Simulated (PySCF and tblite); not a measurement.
The numbers below are computed, except where a source is named.
System: C2H10OP2Si2, numbered as in [CH3:1][O:2][Si:3]1([CH3:4])[PH:5][SiH2:6][PH:7]1.

The path came from a restrained scan, a climbing-image band and a saddle search at GFN2-xTB; energies are BHandHLYP/pcSseg-1 + D3(BJ)//GFN2-xTB, thermal terms GFN2-xTB. Rate constants are transition-state-theory values, counting equivalent paths, without tunnelling. (PySCF 2.14 with density fitting, tblite 0.8.)

Problem. What barrier does the pyramidal inversion at P5 meet, and how fast is it at 298 K?

Solution. The electronic barrier is 16.2 kcal/mol and ΔG‡(298 K) 15.6 kcal/mol, over a C1 saddle with an imaginary mode of 506i cm⁻¹ (GFN2-xTB). With 1 equivalent path, k is 22 s⁻¹, a mean lifetime of the start of 45 ms against this motion. The end lies 0.2 kcal/mol above the start in free energy.
